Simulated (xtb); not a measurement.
Here is a job for xtb.
```
$ xtb coord --gfn 2 --uhf 1 --json

# file coord
$coord
     -2.2582775966      -0.9671490182       0.0543433077  o
     -0.2651003806       0.8783428508       0.0013586564  s
      2.4786474606      -0.7018103621      -0.0507205704  f
$end
```

Q: What does this run give for the partial charges in atom order, dipole moment, total energy?

A: 
The partial charges in atom order comes out as O1 -0.40, S2 0.69, F3 -0.29 and the dipole moment comes out as 2.66 D. The total energy comes out as -12.016356 Ha.
